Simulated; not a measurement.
`[OH][Cd][OH]` + CH₃SH → `C[S][Cd][OH]` + H₂O  (ligand exchange at a Cd–O bond)

Program: an electronic-structure code. Geometries: PBE0-D4/def2-TZVP. ΔE: electronic, gas phase. CCSD(T)/CBS is the MP2 limit (def2-TZVPP, def2-QZVPP) plus CCSD(T) − MP2 in def2-TZVPP, frozen cores. This one scheme is used for every species. Functionals use def2-TZVPP. HSE06 is defined as in plane-wave codes. Elements past krypton have def2 core potentials. For Cd outer-core shells are correlated without core-valence functions, which leaves a few kJ/mol of doubt a bond. One conformer a species, not always the lowest.

```json
{"level": "LDA (SPW92)", "ΔE (kJ/mol)": "-77.3", "difference from CCSD(T)/CBS": "2.2"}
{"level": "ωB97X-V", "ΔE (kJ/mol)": "-71.7", "difference from CCSD(T)/CBS": "7.8"}
{"level": "PBE", "ΔE (kJ/mol)": "-72.4", "difference from CCSD(T)/CBS": "7.1"}
{"level": "r2SCAN", "ΔE (kJ/mol)": "-74.3", "difference from CCSD(T)/CBS": "5.2"}
{"level": "r2SCAN0", "ΔE (kJ/mol)": "-81.4", "difference from CCSD(T)/CBS": "-1.9"}
{"level": "HSE06", "ΔE (kJ/mol)": "-80.3", "difference from CCSD(T)/CBS": "-0.8"}
{"level": "BHLYP", "ΔE (kJ/mol)": "-75.6", "difference from CCSD(T)/CBS": "3.9"}
{"level": "CAM-B3LYP", "ΔE (kJ/mol)": "-67.3", "difference from CCSD(T)/CBS": "12.2"}
{"level": "RPA@PBE/def2-TZVPP", "ΔE (kJ/mol)": "-64.1", "difference from CCSD(T)/CBS": "15.4"}
{"level": "HF/def2-SVP", "ΔE (kJ/mol)": "-82.5", "difference from CCSD(T)/CBS": "-3.0"}
{"level": "MP2/def2-SVP", "ΔE (kJ/mol)": "-78.0", "difference from CCSD(T)/CBS": "1.5"}
{"level": "HF/def2-TZVPP", "ΔE (kJ/mol)": "-78.8", "difference from CCSD(T)/CBS": "0.7"}
{"level": "MP2/def2-TZVPP", "ΔE (kJ/mol)": "-79.5", "difference from CCSD(T)/CBS": "0.0"}
{"level": "CCSD(T)/def2-TZVPP", "ΔE (kJ/mol)": "-74.0", "difference from CCSD(T)/CBS": "5.5"}
{"level": "MP2/def2-QZVPP", "ΔE (kJ/mol)": "-81.9", "difference from CCSD(T)/CBS": "-2.4"}
{"level": "CCSD/CBS(def2)", "ΔE (kJ/mol)": "-79.1", "difference from CCSD(T)/CBS": "0.4"}
{"level": "CCSD(T)/CBS", "ΔE (kJ/mol)": "-79.5", "difference from CCSD(T)/CBS": "0"}
```

Largest T1 diagnostic among the species: 0.017.

At CCSD(T), def2-SVP lies +5.2 kJ/mol from the extrapolated value and def2-TZVPP +5.5 kJ/mol. From r2SCAN to r2SCAN0 (25 % exact exchange), in def2-TZVPP and without D4, ΔE moves by −7.1 kJ/mol.

CCSD(T)/CBS has its own doubt, a few kJ/mol and more with outer-core shells, so smaller differences from it don't rank the levels.

Wall-clock times of runs on species here (3 to 8 atoms): PBE0-D4/def2-TZVPP single point (4 runs), 0.2 to 2.1 s each on 2 to 4 threads; CCSD(T)/def2-SVP single point (4 runs), 0.15 to 6.5 s each on 2 to 4 threads; CCSD(T)/def2-TZVPP single point (4 runs), 0.3 s to 2.8 min each on 2 to 4 threads; MP2/def2-QZVPP single point (2 runs), 1.9 to 11 s each on 4 threads; CCSD(T)/def2-QZVPP single point (2 runs), 1.4 to 14 s each on 2 to 4 threads; PBE0-D4/def2-TZVP vibrational analysis (4 runs), 0.8 to 72 s each on 2 to 4 threads. They ran on various AMD EPYC, Arm Neoverse and Intel Xeon processors (where recorded). Some hosts were shared, so the times are rough. The program was a development build.
